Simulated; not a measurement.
Consider the ligand exchange at a Ge–C bond: `B[CH2][GeH2][Cl]` + NH₃ → `[NH2][GeH2][Cl]` + `BC`.

Computed with an electronic-structure code on PBE0-D4/def2-TZVP structures; ΔE is electronic, products minus reactants. CCSD(T)/CBS is the MP2 limit (def2-TZVPP, def2-QZVPP) plus CCSD(T) − MP2 in def2-TZVPP, frozen cores. This one scheme is used for every species. DFT in def2-TZVPP. For Ge outer-core shells are correlated without core-valence functions, which leaves a few kJ/mol of doubt a bond. Scalar relativity is left out up to krypton. Each species was taken in one conformer, which may not be the lowest.

CCSD(T)/CBS gives -0.04 eV.

Problem. Another level gave -0.05 eV. Which?
A. CCSD(T)/def2-TZVPP
B. HF/def2-TZVPP
C. B2PLYP/def2-TZVPP
D. BHLYP/def2-TZVPP

Solution. A. CCSD(T)/def2-TZVPP -0.05, BHLYP -0.17, B2PLYP -0.12, HF/def2-TZVPP -0.23 eV.

Largest T1 diagnostic among the species: 0.010.

The D4 term adds +0.05 eV with B3LYP and +0.03 eV with PBE0; it sums over pairs of atoms, weighted by their polarisabilities, and B3LYP, whose exchange is more repulsive, gets the larger term. Leaving LDA and LC-ωPBE aside and taking each functional with its dispersion term where it has one, the values, not all of them listed here, spread over 0.09 eV, from CAM-B3LYP-D4 to revPBE-D4.

B3LYP here is the variant with VWN-RPA as its local correlation; programs differ in this.

CCSD(T)/CBS has its own doubt, a few kJ/mol and more with outer-core shells, so smaller differences from it don't rank the levels.

Wall times of runs on species here (4 to 10 atoms): revPBE-D4/def2-TZVPP single point (4 runs), 0.56 to 6 s each; PBE0-D4/def2-TZVPP single point (4 runs), 0.46 to 3.6 s each; PBE0-D4/def2-TZVP relaxation (4 runs), 2.4 to 55 s each; PBE0-D4/def2-TZVP vibrational analysis (4 runs), 7.5 s to 11 min each. They ran on 2 to 4 threads of AMD EPYC 7R13 or Arm Neoverse V1 (where recorded). Some hosts were shared, and the program was a development build.
